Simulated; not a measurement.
All-electron atom: the protactinium ion Pa3+ in [Rn] 5f1 6d1 (not the ground configuration). Method: Dirac Kohn-Sham, RPBE, spin-unpolarised, spherical densities, point nucleus; open shells fill j = l - 1/2 first; computed with a radial shooting solver on a logarithmic mesh with Libxc functionals.

Normalised radial functions P(r) = r R(r) (large component), r in bohr:

```
   r/bohr * 6p1/2 (the largest magnitude, 0.93, reaches the edge; | marks zero)
  0.00254                             |*
 0.003443                             |*
 0.004666                             |*
 0.006374                             | *
 0.008639                             |  *
  0.01171                             |  *
  0.01587                             |   *
   0.0215                             |    *
  0.02914                             |    *
  0.03982                             |  *
  0.05396                             *
  0.07313                        *    |
  0.09911                      *      |
   0.1343                         *   |
   0.1835                             |   *
   0.2487                             |         *
   0.3371                             |   *
   0.4568                   *         |
   0.6191               *             |
   0.8458                             |*
    1.146                             |                   *
    1.553                             |                          *
    2.105                             |                  *
    2.853                             |       *
    3.898                             | *
    5.283                             *
     7.16                             *
```

6p1/2: eigenvalue -52.994 eV, 4 radial nodes at r = 0.0533, 0.158, 0.367, 0.837 bohr, <r> = 1.65 bohr, 90 % of the charge inside 2.36 bohr.

Run time: the calculation behind this took 0.3 s on one thread (processor not recorded).
